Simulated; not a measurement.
All-electron atom: the radium ion Ra4+ in [Hg] 6p4. Calculated with a radial shooting solver on a logarithmic mesh with Libxc functionals: Dirac Kohn-Sham, AM05, spin-unpolarised, spherical densities, finite nucleus; open shells fill j = l - 1/2 first; Fermi nuclear charge, rms radius 5.7211 fm.

Unscreened Slater integrals over Kohn-Sham orbitals (hartree). Large and small components are both included.

| integral | value |
|---|---|
| F0(6p3/2,6p3/2) | 0.45130 |
| F2(6p3/2,6p3/2) | 0.24934 |
| F0(6p3/2,6p1/2) | 0.47229 |
| G2(6p3/2,6p1/2) | 0.24988 |
| F0(6p3/2,6s1/2) | 0.49161 |
| G1(6p3/2,6s1/2) | 0.29962 |
| F0(6p3/2,5d5/2) | 0.54669 |
| F2(6p3/2,5d5/2) | 0.18546 |
| G1(6p3/2,5d5/2) | 0.057933 |
| G3(6p3/2,5d5/2) | 0.054965 |
| F0(6p1/2,6p1/2) | 0.49830 |
| F0(6p1/2,6s1/2) | 0.52276 |
| G1(6p1/2,6s1/2) | 0.35944 |
| F0(6p1/2,5d5/2) | 0.59461 |
| G3(6p1/2,5d5/2) | 0.080187 |
| F0(6s1/2,6s1/2) | 0.55273 |
| F0(6s1/2,5d5/2) | 0.64613 |
| G2(6s1/2,5d5/2) | 0.12509 |
| F0(5d5/2,5d5/2) | 0.89483 |
| F2(5d5/2,5d5/2) | 0.47399 |
| F4(5d5/2,5d5/2) | 0.32136 |

Cost: the calculation behind this took 0.22 s (wall time) on one thread of Arm Neoverse N1. The host was shared with other jobs.
